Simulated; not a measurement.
Results of a calculation; reference values are marked as such.
All-electron atom: At I in [Hg] 6p5 (the NIST ground configuration). Code: a radial shooting solver on a logarithmic mesh with Libxc functionals. Model: Dirac Kohn-Sham, PBEsol, spin-unpolarised, spherical densities, point nucleus; open shells fill j = l - 1/2 first.

X-ray form factor f0, the Fourier transform of the density (f0(0) = 85):

sin(theta)/lambda (1/angstrom),f0 (electrons)
0.05,83.660
0.1,80.249
0.15,75.942
0.2,71.580
0.25,67.490
0.3,63.714
0.4,56.945
0.5,51.056
0.6,45.989
0.8,37.967
1,31.852
1.25,25.823
1.5,21.278
2,15.941

Run time: the calculation behind this needed 0.21 s of wall time on one thread (processor not recorded).
